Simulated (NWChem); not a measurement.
In₂N₂H₄Cl₄; SMILES of its parts [NH2][In]([Cl])[Cl].[NH2][In]([Cl])[Cl]

```xyz
12

In     0.0000     1.6325     0.0000
In     0.0000    -1.6325     0.0000
N      0.0000     0.0000     1.4743
H     -0.8197     0.0000     2.0849
H      0.8197     0.0000     2.0849
Cl     2.0523     2.7645     0.0000
Cl    -2.0523     2.7645     0.0000
N      0.0000     0.0000    -1.4743
H      0.8197     0.0000    -2.0849
H     -0.8197     0.0000    -2.0849
Cl     2.0523    -2.7645     0.0000
Cl    -2.0523    -2.7645     0.0000
```
Atoms are numbered in this order, from 1.

All runs: NWChem. All runs use the structure optimised with PBE0/def2-SVP (def2 core potentials past Kr). No frequency run checked for a minimum.

Task: Estimate the computed values for Hartree-Fock/3-21G, non-relativistic. Quantities: highest occupied level (eV); orbital gap (eV).

Result: 
| Quantity | Result |
|---|---|
| highest occupied level (eV) | -12.45 |
| orbital gap (eV) | 13.33 |
